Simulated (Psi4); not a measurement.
C4H11Ge, charge +1, singlet, geometry from GFN2-xTB (a state made from the parent by changing its charge); HF/STO-3G in Psi4.

Input for Psi4:
```
memory 2 GB

molecule mol {
1 1
  C    -2.333410   -0.639397    1.511714
  C    -1.166214   -0.701153    0.530923
  C    -1.612457   -0.361307   -0.887050
  C    -0.078793    0.294964    0.966324
  Ge    1.289394    0.341241   -0.484421
  H    -3.096753   -1.354957    1.218446
  H    -2.779087    0.351854    1.520586
  H    -2.009480   -0.885513    2.518928
  H    -0.752249   -1.717074    0.543691
  H    -2.025386    0.645910   -0.937164
  H    -0.743143   -0.413225   -1.576979
  H    -2.360734   -1.062477   -1.248424
  H     0.388164    0.003326    1.912076
  H    -0.488416    1.306633    1.073966
  H     1.675565    1.552495   -1.345485
  H     2.076160   -0.905324   -0.909644
}

set basis sto-3g
set reference uhf
set stability_analysis follow
set scf_type pk

energy('scf')
print_variables()
```

The log (banner, timings and long lists left out):

```
   => Loading Basis Set <=

    Name: STO-3G
    Role: ORBITAL
    Keyword: BASIS

         ---------------------------------------------------------
                                   SCF
               by Justin Turney, Rob Parrish, Andy Simmonett
                          and Daniel G. A. Smith
                              UHF Reference
         ---------------------------------------------------------

  ==> Geometry <==

    Molecular point group: c1
    Full point group: C1

    Geometry (in Angstrom), charge = 1, multiplicity = 1:

       Center              X                  Y                   Z               Mass
    ------------   -----------------  -----------------  -----------------  -----------------
         C           -2.505043670593    -0.683338028020     1.568510651005    12.000000000000
         C           -1.337847670593    -0.745094028020     0.587719651005    12.000000000000
         C           -1.784090670593    -0.405248028020    -0.830253348995    12.000000000000
         C           -0.250426670593     0.251022971980     1.023120651005    12.000000000000
         GE           1.117760329407     0.297299971980    -0.427624348995    73.921177761000
         H           -3.268386670593    -1.398898028020     1.275242651005     1.007825032230
         H           -2.950720670593     0.307912971980     1.577382651005     1.007825032230
         H           -2.181113670593    -0.929454028020     2.575724651005     1.007825032230
         H           -0.923882670593    -1.761015028020     0.600487651005     1.007825032230
         H           -2.197019670593     0.601968971980    -0.880367348995     1.007825032230
         H           -0.914776670593    -0.457166028020    -1.520182348995     1.007825032230
         H           -2.532367670593    -1.106418028020    -1.191627348995     1.007825032230
         H            0.216530329407    -0.040615028020     1.968872651005     1.007825032230
         H           -0.660049670593     1.262691971980     1.130762651005     1.007825032230
         H            1.503931329407     1.508553971980    -1.288688348995     1.007825032230
         H            1.904526329407    -0.949265028020    -0.852847348995     1.007825032230

  Running in c1 symmetry.

  Rotational constants: A =      0.24709  B =      0.04926  C =      0.04385 [cm^-1]
  Rotational constants: A =   7407.49344  B =   1476.71617  C =   1314.63527 [MHz]
  Nuclear repulsion =  347.749988671132371

  Charge       = 1
  Multiplicity = 1
  Electrons    = 66
  Nalpha       = 33
  Nbeta        = 33

  ==> Algorithm <==

  SCF Algorithm Type is PK.
  DIIS enabled.
  MOM disabled.
  Fractional occupation disabled.
  Guess Type is SAD.
  Energy threshold   = 1.00e-06
  Density threshold  = 1.00e-06
  Integral threshold = 1.00e-12

  ==> Primary Basis <==

  Basis Set: STO-3G
    Blend: STO-3G
    Number of shells: 31
    Number of basis functions: 49
    Number of Cartesian functions: 50
    Spherical Harmonics?: true
    Max angular momentum: 2

  ==> Integral Setup <==

  Using in-core PK algorithm.
   Calculation information:
      Number of atoms:                  16
      Number of AO shells:              31
      Number of primitives:             93
      Number of atomic orbitals:        50
      Number of basis functions:        49

      Integral cutoff                 1.00e-12
      Number of threads:                 1

  Performing in-core PK
  Using 1501850 doubles for integral storage.
  We computed 110312 shell quartets total.
  Whereas there are 123256 unique shell quartets.

  ==> DiskJK: Disk-Based J/K Matrices <==

    J tasked:                  Yes
    K tasked:                  Yes
    wK tasked:                  No
    Schwarz Cutoff:          1E-12

  Minimum eigenvalue in the overlap matrix is 2.0064940345E-01.
  Reciprocal condition number of the overlap matrix is 7.6323558259E-02.
    Using symmetric orthogonalization.

  ==> Pre-Iterations <==

  SCF Guess: Superposition of Atomic Densities via on-the-fly atomic UHF (no occupation information).

   -------------------------
    Irrep   Nso     Nmo
   -------------------------
     A         49      49
   -------------------------
    Total      49      49
   -------------------------

  ==> Iterations <==

                        Total Energy        Delta E     RMS |[F,P]|

   @UHF iter SAD: -2200.94875877176037   -2.20095e+03   0.00000e+00
   @UHF iter   1: -2206.99590995952258   -6.04715e+00   1.63075e-02 DIIS/ADIIS
   @UHF iter   2: -2207.52773359081311   -5.31824e-01   6.06181e-03 DIIS/ADIIS
   @UHF iter   3: -2207.59158843978548   -6.38548e-02   9.60042e-04 DIIS/ADIIS
   @UHF iter   4: -2207.59547046865146   -3.88203e-03   3.34080e-04 DIIS/ADIIS
   @UHF iter   5: -2207.59610937475554   -6.38906e-04   8.74482e-05 DIIS
   @UHF iter   6: -2207.59614151728010   -3.21425e-05   1.66669e-05 DIIS
   @UHF iter   7: -2207.59614264737229   -1.13009e-06   3.60892e-06 DIIS
   @UHF iter   8: -2207.59614269826943   -5.08971e-08   1.11427e-06 DIIS
   @UHF iter   9: -2207.59614270507063   -6.80120e-09   3.63269e-07 DIIS
  Energy and wave function converged.

    Wavefunction stable under totally symmetric rotations.
    Lowest totally symmetric eigenvalue: 0.174543
    Lowest UHF->UHF stability eigenvalues:
       A 0.174543

    Stability analysis over.

  ==> Post-Iterations <==

   @Spin Contamination Metric:  -1.421085472E-14
   @S^2 Expected:                0.000000000E+00
   @S^2 Observed:               -1.421085472E-14
   @S   Expected:                0.000000000E+00
   @S   Observed:                0.000000000E+00

    Orbital Energies [Eh]
    ---------------------

    Alpha Occupied:

       1A   -400.874416     2A    -50.715975     3A    -45.781946
       4A    -45.778724     5A    -45.778385     6A    -11.248467
       7A    -11.236546     8A    -11.220695     9A    -11.177152
      10A     -6.800560    11A     -4.846165    12A     -4.838236
      13A     -4.837535    14A     -1.235420    15A     -1.085360
      16A     -1.058229    17A     -0.983602    18A     -0.982598
      19A     -0.982308    20A     -0.975101    21A     -0.969779
      22A     -0.916155    23A     -0.872167    24A     -0.788625
      25A     -0.746185    26A     -0.723677    27A     -0.695240
      28A     -0.672187    29A     -0.660210    30A     -0.643166
      31A     -0.603870    32A     -0.601407    33A     -0.576770

    Alpha Virtual:

      34A     -0.109253    35A      0.109117    36A      0.252804
      37A      0.312764    38A      0.424022    39A      0.437201
      40A      0.465103    41A      0.524348    42A      0.530995
      43A      0.556196    44A      0.567856    45A      0.589585
      46A      0.610029    47A      0.630964    48A      0.635084
      49A      0.656392

    Beta Occupied:

       1A   -400.874416     2A    -50.715975     3A    -45.781946
       4A    -45.778724     5A    -45.778385     6A    -11.248467
       7A    -11.236546     8A    -11.220695     9A    -11.177152
      10A     -6.800560    11A     -4.846165    12A     -4.838236
      13A     -4.837535    14A     -1.235420    15A     -1.085360
      16A     -1.058229    17A     -0.983602    18A     -0.982598
      19A     -0.982308    20A     -0.975101    21A     -0.969779
      22A     -0.916155    23A     -0.872167    24A     -0.788625
      25A     -0.746185    26A     -0.723677    27A     -0.695240
      28A     -0.672187    29A     -0.660210    30A     -0.643166
      31A     -0.603870    32A     -0.601407    33A     -0.576770

    Beta Virtual:

      34A     -0.109253    35A      0.109117    36A      0.252804
      37A      0.312764    38A      0.424022    39A      0.437201
      40A      0.465103    41A      0.524348    42A      0.530995
      43A      0.556196    44A      0.567856    45A      0.589585
      46A      0.610029    47A      0.630964    48A      0.635084
      49A      0.656392

    Final Occupation by Irrep:
              A
    DOCC [    33 ]
    SOCC [     0 ]
    NA   [    33 ]
    NB   [    33 ]

  @UHF Final Energy: -2207.59614270507063

   => Energetics <=

    Nuclear Repulsion Energy =            347.7499886711323711
    One-Electron Energy =               -3766.8785344039288248
    Two-Electron Energy =                1211.5324030277256497
    Total Energy =                      -2207.5961427050706334

  UHF NO Occupations:
  HONO-2 :   31  A 2.0000000
  HONO-1 :   32  A 2.0000000
  HONO-0 :   33  A 2.0000000
  LUNO+0 :   34  A 0.0000000
  LUNO+1 :   35  A 0.0000000
  LUNO+2 :   36  A 0.0000000
  LUNO+3 :   37  A 0.0000000

Computation Completed

Properties will be evaluated at   0.000000,   0.000000,   0.000000 [a0]

Properties computed using the SCF density matrix

 Multipole Moments:

 ------------------------------------------------------------------------------------
     Multipole            Electronic (a.u.)      Nuclear  (a.u.)        Total (a.u.)
 ------------------------------------------------------------------------------------

 L = 1.  Multiply by 2.5417464519 to convert [e a0] to [Debye]
 Dipole X            :         22.8787183          -21.7308129            1.1479054
 Dipole Y            :          5.9335255           -5.5634423            0.3700832
 Dipole Z            :         -7.5257636            7.1911007           -0.3346629
 Magnitude           :                                                    1.2516580

 ------------------------------------------------------------------------------------

  Variable Map:
  ----------------------------------------------------------------------------
  "CURRENT ENERGY"           =>   -2207.596142705071
  "CURRENT REFERENCE ENERGY" =>   -2207.596142705071
  "DD SOLVATION ENERGY"      =>       0.000000000000
  "HF KINETIC ENERGY"        =>    2205.266726538866
  "HF POTENTIAL ENERGY"      =>   -4412.862869243937
  "HF TOTAL ENERGY"          =>   -2207.596142705071
  "HF VIRIAL RATIO"          =>       2.001056296791
  "NUCLEAR REPULSION ENERGY" =>     347.749988671132
  "ONE-ELECTRON ENERGY"      =>   -3766.878534403929
  "PCM POLARIZATION ENERGY"  =>       0.000000000000
  "PE ENERGY"                =>       0.000000000000
  "SCF ITERATION ENERGY"     =>   -2207.596142705071
  "SCF ITERATIONS"           =>       9.000000000000
  "SCF TOTAL ENERGY"         =>   -2207.596142705071
  "TWO-ELECTRON ENERGY"      =>    1211.532403027726

  Array Variable Map:
  ----------------------------------------------------------------------------
  "CURRENT DIPOLE"           =>       1.147905436638 ... -0.334662870100 1 by 3
  "SCF DIPOLE"               =>       1.147905436638 ... -0.334662870100 1 by 3
  "SCF STABILITY EIGENVALUES" =>       0.174543044464 ... 0.174543044464 1 by 1
  "SCF TOTAL ENERGIES"       =>   -2200.948758771760 ... -2207.596142705071 1 by 10
```
